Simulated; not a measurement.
Program: an electronic-structure code. Geometries: PBE0-D4/def2-TZVP. ΔE: electronic, gas phase. CCSD(T)/CBS is the MP2 limit (def2-TZVPP, def2-QZVPP) plus CCSD(T) − MP2 in def2-TZVPP, frozen cores. Double bonds are as drawn, so ΔE can hold a change between cis and trans. DFT in def2-TZVPP. One conformer a species, not always the lowest.

`O/[C]([AlH2])=C\Cl` + `C=C[SiH2][SiH2]O` → `C=C[SiH2][AlH2]` + `O[SiH2]/C(O)=C\Cl`  (redistribution)

| species | PBE energy (Eh) |
| --- | --- |
| `O/[C]([AlH2])=C\Cl` | -856.01341 |
| `C=C[SiH2][SiH2]O` | -734.83232 |
| `C=C[SiH2][AlH2]` | -611.93152 |
| `O[SiH2]/C(O)=C\Cl` | -978.90748 |

**Question.** Work out ΔE.

**Answer.** ΔE = (-611.93152) + (-978.90748) − (-856.01341) − (-734.83232) = 0.00673 Eh = +17.7 kJ/mol. CCSD(T)/CBS gives +16.2 kJ/mol.

Largest T1 diagnostic among the species: 0.013.

Wall times of runs on species here: CCSD(T)/def2-TZVPP single point (4 runs), 65 s to 7.4 min each. They ran on 2 to 4 threads of various Arm Neoverse and Intel Xeon processors. Shared hosts; development build.
